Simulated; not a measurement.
Question: Coulomb parameter of the 4f shell of the cerium ion Ce2+ in the model configuration [Xe] 4f1 6p1, as a second difference U = [E(n + 0.25) + E(n - 0.25) - 2 E(n)] / (0.25)^2 with all orbitals relaxed. "Bare": the charge of the atom changes with n. "Screened": the 6p shell takes up the change at fixed total charge, which measures U(4f,4f) + U(6p,6p) - 2 U(4f,6p). Method: scalar-relativistic Kohn-Sham, LDA (Slater exchange, Perdew-Wang correlation), spin-unpolarised, spherical densities, point nucleus; computed with a radial shooting solver on a logarithmic mesh with Libxc functionals. Estimate both.

Answer: U(bare) = 16.222 eV, U(screened by 6p) = 7.823 eV, against the Slater integral F0(4f,4f) = 23.744 eV with frozen orbitals.

Cost: 5 timed runs behind this took 0.23 to 0.36 s of wall time each (median 0.34 s), on one thread (processor not recorded).
